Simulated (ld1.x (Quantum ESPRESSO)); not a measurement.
**Building the TM potential for polonium (Po) (BLYP, fully relativistic).**

ld1.x (Quantum ESPRESSO) 7.5 input, shortened:

```
&input
   title='Po', zed=84., rel=2, dft='BLYP', iswitch=3,
   config='[Xe] 4f14 5d10 6s2 6p2', rel_dist='average'
 /
 &inputp
   pseudotype=2, tm=.true., lloc=-2, rcloc=1.80,
   nlcc=.true.
 /
3
6S  1  0   2.00   0.00  1.30  1.30  0.0
6P  2  1   2.00   0.00  1.90  1.90  0.0
5D  3  2  10.00   0.00  1.25  1.25  0.0
 &test
   configts(1)='5d10 6s2 6p2'
 /
```

Open shells are filled in proportion to 2j + 1 (rel_dist='average').

All-electron outer shells of the reference configuration (BLYP, scalar-relativistic, ld1.x):

```json
{"shell": "5p", "level (eV)": "-124.29", "outermost node (bohr)": "0.47", "outermost maximum (bohr)": "0.83"}
{"shell": "5d", "level (eV)": "-51.21", "outermost node (bohr)": "0.50", "outermost maximum (bohr)": "0.99"}
{"shell": "6s", "level (eV)": "-33.88", "outermost node (bohr)": "0.95", "outermost maximum (bohr)": "1.77"}
{"shell": "6p", "level (eV)": "-21.10", "outermost node (bohr)": "1.10", "outermost maximum (bohr)": "2.19"}
```

**Question.** Does the generator finish with these settings?

**Answer.** Yes, a potential is produced and its reference levels are reproduced.

**Question.** Estimate the cutoffs (Ry, on a coarse ladder) from which the occupation-weighted sum of valence levels, in a spherical-Bessel basis at the reference potential, stays within 10 and 1 mRy of its value at 400 Ry.

**Answer.** 140 Ry and 230 Ry.

**Question.** Does the potential have ghost states?

**Answer.** No extra level below or beside the all-electron valence levels (s, p1/2, p3/2, d3/2, d5/2, f tested). The logarithmic derivative shows an extra or strongly shifted pseudo pole above the reference energy (s near -0.82 Ry).

**Question.** Which valence shell sets the plane-wave cutoff?

**Answer.** 6s: its level needs 200 Ry to come within 1 mRy, against 90 Ry for 5d.

**Question.** Tests: 5d10 6s2 6p4; 5d10 6s2 6p3; 5d10 6s2 6p1; 5d10 6s2 6p3.5; 5d9 6s2 6p5; 5d10 6s2 6p4.3; 5d9 6s2 6p4. Which has the largest error in its energy relative to the reference configuration, and how large is it?

**Answer.** 5d9 6s2 6p5, with -198 meV (all-electron minus pseudo) on +2.50 eV.

Timing: the calculation behind this took 5.1 s (wall time) on one thread (processor not recorded).
